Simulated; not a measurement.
One start relaxed at several levels (unnamed code in def2-TZVP; the program runs unrestricted): [Ti(OH)4]+, multiplicity 4.

```xyz
9

Ti     0.0187    -0.1068    -0.0254
O      1.3766    -0.3586    -1.1118
H      2.3029    -0.1816    -1.2235
O      0.4882     0.0387     1.6442
H      0.5632     0.8194     2.1787
O     -0.7034     1.4375    -0.4620
H     -1.2898     1.5502    -1.2691
O     -1.1770    -1.3293    -0.2058
H     -1.5793    -1.8695     0.4746
```
Charge +1, spin multiplicity 4.

Bonds are judged by distance (1.2 times the sum of covalent radii, 1.32 for bridging hydrogen, 1.5 where pieces are held stiffly; atoms across a flat four-ring of two O, N, S or halogen bridges, and doubly bridged s-block atoms, are not joined).

The multiplicity alone is fixed; the levels may sit in different spatial states.

```
level         first stationary point  lowering from it (kcal/mol)                                                   final structure  point group  O–Ti bonds (Å)   O–H bonds (Å)  lowest mode (cm⁻¹)  rough cost (core-s, shared machine)
------------  ----------------------  ---------------------------  ----------------------------------------------------------------  -----------  --------------  --------------  ------------------  -----------------------------------
PBE                          minimum                          0.0  same bonds, four-coordinate with largest angles of 149° and 142°           C1  1.901 to 1.940  0.978 to 0.982                  77                                  700
r2SCAN                       minimum                          0.0  same bonds, four-coordinate with largest angles of 131° and 131°           S4           1.919           0.972                  59                                 1000
B3LYP (VWN5)                 minimum                          0.0  same bonds, four-coordinate with largest angles of 148° and 137°           C1  1.875 to 1.964  0.968 to 0.974                  63                                 1000
PBE0                         minimum                          0.0  same bonds, four-coordinate with largest angles of 131° and 131°           S4             [?]             [?]                  83                                 2000
```

**Question.** Estimate the withheld PBE0 entries.

**Answer.** 
- PBE0, O–Ti bonds (Å): 1.914
- PBE0, O–H bonds (Å): 0.969

PBE: At this level the state lies 86.8 kcal/mol above the end found at multiplicity 2.
PBE: At the end point <S²> = 3.76.
r2SCAN: At this level the state lies 82.7 kcal/mol above the end found at multiplicity 2.
r2SCAN: At the end point <S²> = 3.77.
B3LYP (VWN5): At this level the state lies 78.5 kcal/mol above the end found at multiplicity 2.
B3LYP (VWN5), PBE0: At the end point <S²> = 3.78.
PBE0: At this level the state lies 77.1 kcal/mol above the end found at multiplicity 2.
